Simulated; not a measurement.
Reactions of `[CH3][Al]([CH3])[CH2]S`.

Calculated with an electronic-structure code (gas phase, PBE0-D4/def2-TZVP geometries, no zero-point term in ΔE). CCSD(T)/CBS adds triple-zeta CCSD(T) − MP2 to the extrapolated MP2 energy (def2 sets, frozen cores). This one scheme is used for every species. Functionals use def2-TZVPP. For Br, Ge outer-core shells are correlated without core-valence functions, which leaves a few kJ/mol of doubt a bond. Scalar relativity is left out up to krypton. One conformer a species, not always the lowest. Close contacts that the SMILES don't draw, and that count in the energies: S···Al 2.52 Å in `[CH3][Al]([CH3])[CH2]S`; S···Al 2.50 Å in `[CH3][AlH][CH2]S`; Cl···Al 2.50 Å in `[CH3][Al]([CH3])[CH2]Cl`; Cl···Al 2.55 Å in `[CH3][Al]([CH3])[O]BCl`.

```tsv
reaction	HF/CBS(def2) (kJ/mol)	r2SCAN-D4 (kJ/mol)	CCSD/CBS(def2) (kJ/mol)	CCSD(T)/CBS(def2) (kJ/mol)
`[CH3][Al]([CH3])[CH2]S` + `[NH2][GeH3]` → `SC[NH][GeH3]` + `[CH3][AlH][CH3]`	65	88	81	83
`[CH3][Al]([CH3])[CH2]S` + `[NH2][AlH][Br]` → `[CH3][Al]([NH2])[Br]` + `[CH3][AlH][CH2]S`	-7	-7	-6	-6
`[CH3][Al]([CH3])[CH2]S` + HCl → `[CH3][Al]([CH3])[CH2]Cl` + H₂S	6	20	18	19
`[CH3][Al]([CH3])[CH2]S` + `CC(C)S` → `CC(C)[S][Al]([CH3])[CH3]` + CH₃SH	-116	-98	-104	-102
`[CH3][Al]([CH3])[CH2]S` + `C=COCO` → `C=COCOC` + `[CH3][AlH][CH2]S`	63	81	80	81
`[CH3][Al]([CH3])[CH2]S` + `CN[SiH](N)F` → `CN(C)[SiH](N)F` + `[CH3][AlH][CH2]S`	65	70	70	70
`[CH3][Al]([CH3])[CH2]S` + ethanol → `OCCCS` + `[CH3][AlH][CH3]`	37	68	54	58
`[CH3][Al]([CH3])[CH2]S` + `O=C/C=C\O` → `[CH3][Al-]1([CH3])[O]C=CC=[O+]1` + CH₃SH	-292	-239	-250	-242
`[CH3][Al]([CH3])[CH2]S` + `N=C=O` → `[CH3][Al]([CH3])[N]=C=O` + CH₃SH	-182	-134	-148	-141
`[CH3][Al]([CH3])[CH2]S` + `OBCl` → `[CH3][Al]([CH3])[O]BCl` + CH₃SH	-163	-145	-151	-149
```

Largest T1 diagnostic: 0.018, for `O=C/C=C\O`.

Wall times of runs on species here (2 to 20 atoms): PBE0-D4/def2-TZVPP single point (25 runs), 0.2 to 5 s each on 2 to 4 threads, plus one NVIDIA H100 GPU for 5 of the runs; PBE0-D4/def2-TZVP vibrational analysis (16 runs), 1.5 s to 3.8 min each on 2 to 4 threads. They ran on various AMD EPYC, Arm Neoverse and Intel Xeon processors (where recorded). Some hosts and some GPUs were shared, and the program was a development build.
